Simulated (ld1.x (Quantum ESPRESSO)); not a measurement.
## Transferability test, TM potential for tungsten

```
Element                 : tungsten (W)
Generator               : ld1.x (Quantum ESPRESSO) 7.5
Type                    : norm-conserving Troullier–Martins (Kleinman–Bylander form)
Functional              : revPBE
Relativity              : fully relativistic
Frozen core             : [Xe] 4f14
Valence charge          : 6
Reference configuration : 5d4 6s0 6p0 (charge +2)
Partial waves           : 6s (bound, empty): rc 2.10 bohr; 6p (bound, empty): rc 3.20 bohr; 5d (bound): rc 1.50 bohr
Local potential         : the d channel
Core correction         : Bessel-smoothed model core inside 0.95 bohr
```

Open shells are filled in proportion to 2j + 1 (rel_dist='average').

Energies are relative to the spin-unpolarised reference configuration 5d4 6s0 6p0; without spin polarisation the order of configurations can differ from experiment. Not all tests gave a result: 1 of 7 tests not solved or not reliable. Left out of the table: 5d4 6s1 6p1 (solver errors, printed error -291 meV). The d channel is local and has no spin–orbit splitting in the pseudo-atom.

| valence configuration | charge | ΔE all-electron (eV) | error AE − PS (meV) |
| --- | --- | --- | --- |
| 5d4 6s2 6p0 | 0 | -24.357 | -37 |
| 5d4 6s1 6p0 | +1 | -15.546 | -12 |
| 5d3 6s0 6p0 | +3 | 25.268 | -110 |
| 5d5 6s0 6p0 | +1 | -14.776 | -62 |
| 5d5 6s1 6p0 | 0 | -22.835 | -58 |
| 5d3 6s2 6p0 | +1 | -15.578 | -97 |

Levels in the configuration 5d3 6s0 6p0:

```
   level  all-electron (eV)  pseudo (eV)
5d j=3/2            -31.557      -31.250
5d j=5/2            -30.595      -31.250
```

Note: ghost states, extra bound levels that the all-electron valence spectrum of the same l lacks: s at -49.5 eV, p3/2 at -20.2 eV, p1/2 at -12.2 eV. A true bound ghost makes a file unfit for plane-wave use. The potential misses its own reference levels by up to 0.5 eV.

The calculation behind this took 2.2 s (wall time) on one thread (processor not recorded).
